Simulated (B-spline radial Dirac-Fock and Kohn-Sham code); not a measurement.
## Scattering functions of Fl

System: the Fl atom, [Rn] 5f14 6d10 7s2 7p2 (predicted ground configuration).

The computed values come from an atomic code on a B-spline grid: Dirac-Fock densities. f₀ is the Fourier transform of the spherical electron density, S the Waller-Hartree incoherent function, and s = sin θ/λ.

```tsv
s (Å⁻¹)	f₀	S
0	114.000	0.000
0.05	112.366	1.889
0.1	108.335	5.605
0.15	103.218	9.413
0.2	97.761	12.924
0.25	92.355	16.174
0.3	87.217	19.309
0.35	82.444	22.350
0.4	78.057	25.235
0.45	74.035	27.935
0.5	70.346	30.470
0.6	63.819	35.155
0.7	58.235	39.393
0.8	53.425	43.211
0.9	49.274	46.690
1	45.690	49.914
1.1	42.591	52.917
1.2	39.898	55.719
1.4	35.434	60.814
1.6	31.787	65.357
1.8	28.620	69.330
2	25.772	72.684
2.5	19.926	78.996
3	16.055	83.893
3.5	13.760	88.152
4	12.267	91.797
5	9.858	97.145
6	7.768	100.651
```

f₀ starts at the number of electrons, 114, and has fallen to half at s ≈ 0.73 Å⁻¹. The sum of ⟨r²⟩ over the electrons is 94.18 bohr². It fixes the forward electron scattering factor, f_e(0) = (a₀/3)Σ⟨r²⟩ = 16.613 Å.
